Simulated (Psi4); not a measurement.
C$_{5}$H$_{5}$Ga (SMILES [Ga+].c1cc[cH-]c1), singlet, geometry from GFN2-xTB (such geometries of metal compounds can be far from the true shape), with bond 7-2 (H–C) at 2.0 times its length. The run is spin-restricted (closed-shell), and no broken-symmetry solution was tried, though one may lie lower at such a stretch.

The Psi4 input:
```
memory 2 GB

molecule {
0 1
Ga    0.82046811    0.07834816   -0.84393474
C    -0.22664510   -1.09131291    1.11797043
C    -1.23694331   -0.96981387    0.14704436
C    -1.52780411    0.39740014   -0.00880099
C    -0.69726776    1.12088583    0.86580735
C     0.10689274    0.20081057    1.56219039
H     0.50764402   -2.94150951    1.95118565
H    -1.77666302   -1.78585216   -0.30787105
H    -2.32860640    0.80860100   -0.60360638
H    -0.75256370    2.18150219    1.05606823
H     0.77342765    0.43554862    2.37753887
}

set {
  basis sto-3g
}

energy('cam-b3lyp')
print_variables()
```

Estimate the number of basis functions that CAM-B3LYP/STO-3G in Psi4 1.11 returns for this input.

48

Give the nuclear repulsion energy at the level CAM-B3LYP/STO-3G.

366.9261 Eh

What dipole moment does CAM-B3LYP/STO-3G give?

0.88 D

What is the computed total energy (CAM-B3LYP/STO-3G)?

-2092.992876 Ha
